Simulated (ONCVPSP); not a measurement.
**Cutoff test, At, ONCV**

```
Element                 : astatine (At)
Generator               : ONCVPSP 4.0.1
Type                    : optimised norm-conserving Vanderbilt (ONCV)
Functional              : Wu-Cohen
Relativity              : scalar-relativistic
Frozen core             : [Xe] 4f14
Valence charge          : 17
Reference configuration : 5d10 6s2 6p5
Partial waves           : 6s: rc 1.85 bohr, ncon 3, nbas 7, qcut 3.8 1/bohr, local; 6p: rc 1.85 bohr, ncon 4, nbas 8, qcut 4.7 1/bohr, 1 projector; 5d: rc 1.85 bohr, ncon 4, nbas 9, qcut 8.2 1/bohr, 1 projector
Local potential         : the s channel
Core correction         : Teter function, fcfact 5.5, rcfact 1.3
```

Question: For each optimised wave give the share of its norm inside rc, the residual kinetic energy above qcut (Ha) and the cutoffs (Ha) for errors of 10, 1, 0.1 and 0.01 mHa per electron.

Answer:

```
wave  norm inside rc  residual KE  10 mHa  1 mHa  0.1 mHa  0.01 mHa
  6s           0.482      2.1e-03     5.7   11.0     38.5      74.0
  6p           0.204      3.4e-04     4.4    7.3     49.9      63.0
  5d           0.945      2.8e-06    21.4   25.7     29.1      31.9
```

The occupied waves need 26 Ha and 50 Ha for 1 and 0.1 mHa.

The ONCVPSP run behind this took 4.3 s (wall time) on one thread (processor not recorded).
